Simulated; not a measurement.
`C[O][Zr]1234([Cl])([Cl])[C@@H]5[C@H]1[C@H]2[C@@]3([SiH3])[C@@H]54`, relaxed with RKS PBE0-D4/def2-TZVP from a GFN2-xTB geometry. The force threshold is 0.005 eV/Å; the program also tests the step.

Charge 0, multiplicity 1. Zr takes the def2 core potential.

Start:

```xyz
21

C     1.583    2.974    0.635
O     0.994    1.807    1.131
Zr    0.229    0.619   -0.065
Cl    1.870    0.440   -1.666
Cl   -1.244    1.967   -1.208
C    -0.951   -0.581    1.784
C     0.337   -1.164    1.684
C     0.461   -1.731    0.395
C    -0.757   -1.513   -0.316
Si   -1.042   -1.817   -2.148
C    -1.624   -0.793    0.559
H     2.501    2.729    0.069
H     0.880    3.518   -0.025
H     1.855    3.631    1.472
H    -1.383   -0.158    2.684
H     1.051   -1.258    2.494
H     1.293   -2.335    0.044
H    -2.418   -2.310   -2.313
H    -0.103   -2.863   -2.579
H    -0.871   -0.608   -2.987
H    -2.664   -0.554    0.356
```

| step | energy (eV) | largest force (eV/Å) | largest move (Å) |
| --- | --- | --- | --- |
| 1 | -42624.7629 | 2.233 | 0.000 |
| 2 | -42625.1868 | 0.689 | 0.190 |
| 3 | -42625.3160 | 0.215 | 0.110 |
| 4 | -42625.3437 | 0.298 | 0.112 |
| 5 | -42625.3647 | 0.523 | 0.178 |
| 6 | -42625.3786 | 0.572 | 0.114 |
| 7 | -42625.3960 | 0.736 | 0.157 |
| 8 | -42625.4118 | 0.833 | 0.109 |
| 9 | -42625.4265 | 1.057 | 0.148 |
| 10 | -42625.5085 | 0.294 | 0.200 |
| 11 (rejected) | -42625.5038 | 0.611 | 0.196 |
| 13 | -42625.5364 | 0.059 | 0.097 |
| 15 | -42625.5535 | 0.409 | 0.197 |
| 17 | -42625.5634 | 0.264 | 0.114 |
| 19 | -42625.5725 | 0.054 | 0.033 |
| 21 | -42625.5743 | 0.039 | 0.065 |
| 23 | -42625.5750 | 0.031 | 0.045 |
| 25 | -42625.5759 | 0.059 | 0.013 |
| 27 | -42625.5771 | 0.030 | 0.068 |
| 29 | -42625.5776 | 0.027 | 0.011 |
| 31 | -42625.5780 | 0.008 | 0.051 |
| 33 | -42625.5781 | 0.009 | 0.005 |
| 35 | -42625.5782 | 0.004 | 0.009 |
| 37 | -42625.5782 | 0.006 | 0.010 |
| 39 | -42625.5782 | 0.003 | 0.004 |

End:

```xyz
21

C     1.838    2.791    1.332
O     1.178    2.123    0.308
Zr    0.158    0.843   -0.649
Cl    1.548    0.135   -2.446
Cl   -1.642    2.071   -1.598
C    -0.964   -0.064    1.404
C     0.344   -0.599    1.400
C     0.454   -1.457    0.291
C    -0.785   -1.470   -0.409
Si   -1.165   -2.450   -1.952
C    -1.656   -0.606    0.303
H     2.905    2.867    1.104
H     1.432    3.800    1.443
H     1.721    2.261    2.285
H    -1.358    0.648    2.115
H     1.127   -0.371    2.108
H     1.343   -1.995   -0.007
H    -2.192   -3.478   -1.637
H     0.080   -3.117   -2.402
H    -1.694   -1.563   -3.018
H    -2.673   -0.368    0.026
```

Hardware: 4 threads of an AMD EPYC 7R13 on a shared host and a share of an NVIDIA H100 80 GB. Wall time 4 min, peak host memory 1.2 GiB.
